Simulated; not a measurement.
`[GeH3][SnH3]` + `OC(F)(F)F` → `FC(F)(F)[O][SnH3]` + GeH₄ at 600 K and 1 bar (cleavage of the Sn–Ge bond).

Gas-phase electronic energies from the program, PBE0-D4/def2-TZVP geometries. CCSD(T)/CBS is the MP2 limit (def2-TZVPP, def2-QZVPP) plus CCSD(T) − MP2 in def2-TZVPP, frozen cores. Elements past krypton have def2 core potentials. For Ge, Sn outer-core shells are correlated without core-valence functions, which leaves a few kJ/mol of doubt a bond. Scalar relativity is left out up to krypton. Each species was taken in one conformer, which may not be the lowest.

```csv
species,CCSD(T)/CBS energy (Eh),H − E (kJ/mol),S (J/(mol·K))
`[GeH3][SnH3]`,-2293.72326,164.5,395.6
`OC(F)(F)F`,-413.21409,116.8,349.1
`FC(F)(F)[O][SnH3]`,-628.44046,166.6,472.0
GeH₄,-2078.49493,105.8,256.4
```

H − E and S are ideal-gas, rigid-rotor, harmonic terms from PBE0-D4/def2-TZVP, for one conformer and one mirror image of each species. 1 Eh = 2625.50 kJ/mol, R = 8.31446 J/(mol·K).

Question: By hand: ΔE, ΔH, ΔS and ΔG.

Answer: ΔE = (-628.44046) + (-2078.49493) − (-2293.72326) − (-413.21409) = 0.00196 Eh = 5.1 kJ/mol. Δ(H − E) = 166.6 + 105.8 − 164.5 − 116.8 = -8.9, so ΔH = -3.8 kJ/mol. ΔS = 472.0 + 256.4 − 395.6 − 349.1 = -16.3 J/(mol·K). ΔG = -3.8 − 600 × (-16.3)/1000 = 6.0 kJ/mol.

Question: By hand: the equilibrium constant, and the temperature at which ΔG would vanish if ΔH and ΔS stayed fixed.

Answer: log₁₀ K = −ΔG/(RT ln 10) = -0.5. ΔG = 0 at ΔH/ΔS = 233 K, though so small a ΔH makes that figure unsure.

TΔS isn't small against ΔH here. A doubt of 5 kJ/mol in ΔE shifts log₁₀ K by 0.4 here. Other conformers and mirror images would add mixing entropy, several J/(mol·K) or more a flexible species. Modes under 60 cm⁻¹, often nearly free rotors, make the harmonic entropy too high. These are equilibria of isolated gas molecules and say nothing of rates. Largest T1 diagnostic: 0.013 (customary marks: 0.02 for closed shells, 0.045 for open ones).

Wall-clock times of runs on species here (5 to 9 atoms): PBE0-D4/def2-TZVPP single point (4 runs), 0.7 to 3.5 s each on 2 to 4 threads; MP2/def2-QZVPP single point (3 runs), 11 to 22 s each on 2 to 4 threads; PBE0-D4/def2-TZVP relaxation (4 runs), 2.5 to 47 s each on 2 to 4 threads; CCSD(T)/def2-QZVPP single point, 33 s on 2 threads; CCSD(T)/def2-TZVPP single point (4 runs), 2.8 s to 6.6 min each on 2 to 4 threads; PBE0-D4/def2-TZVP vibrational analysis (4 runs), 17 s to 2.8 min each on 2 to 4 threads. The processor was Arm Neoverse V1 (where recorded). Some hosts were shared, so the times are rough. The program was a development build.
